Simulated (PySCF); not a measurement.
Geometry:
| atom | x (Å) | y (Å) | z (Å) |
| --- | --- | --- | --- |
| Ni1 | 0.001 | -0.010 | -0.027 |
| C2 | -0.023 | 0.005 | 1.759 |
| S3 | -0.027 | 0.015 | 3.301 |
| C4 | 1.719 | -0.024 | -0.615 |
| O5 | 2.805 | -0.028 | -0.955 |
| C6 | -0.814 | 1.472 | -0.691 |
| O7 | -1.318 | 2.411 | -1.087 |
| C8 | -0.842 | -1.487 | -0.666 |
| O9 | -1.367 | -2.423 | -1.045 |

Geometry: PBE0-D3(BJ)/def2-SVP; GIAO shifts from PySCF 2.14, gas phase, non-relativistic, averaged over equivalent atoms.

At PBE/pcSseg-1 (pcSseg-2 on Ni) (216 basis functions, 2.6 min wall time on 1 thread of an Arm Neoverse V1, shared host):
| atoms | δ (ppm) |
| --- | --- |
| C2 | 322.6 |
| C4/C6/C8 | 197.7 |
| S3 | 385.3 |
| O5/O7/O9 | 410.6 |

Chemical shifts δ = σref − σ; TMS for $^{13}$C (σref 180.03); $^{33}$S (σref 490.84) against CS2; $^{17}$O (σref 334.63) vs H2O, all at this level.

Q: Predict the values at B3LYP/pcSseg-1 (pcSseg-2 on Ni) on the same geometry.

A: 
| atoms | δ at B3LYP/pcSseg-1 (pcSseg-2 on Ni) | change |
| --- | --- | --- |
| C2 | 354.5 | +31.9 |
| C4/C6/C8 | 205.8 | +8.1 |
| S3 | 413.0 | +27.7 |
| O5/O7/O9 | 415.6 | +5.0 |

Chemical shifts δ = σref − σ; $^{13}$C (σref 179.24) vs TMS; $^{33}$S (σref 485.41) against CS2; $^{17}$O (σref 334.04) vs H2O, all at this level.

The largest change is at C2 (carbon bonded to Ni, S). Cost: 216 basis functions, 48 s wall time on 1 thread of an Arm Neoverse V1, shared host.

Unscaled 17O shifts of doubly bonded oxygen tend to come out too high, by tens of ppm or more. Experimental scales use liquid or dissolved standards, which lie at an offset from isolated H2O (liquid H2O: subtract about 36 ppm).
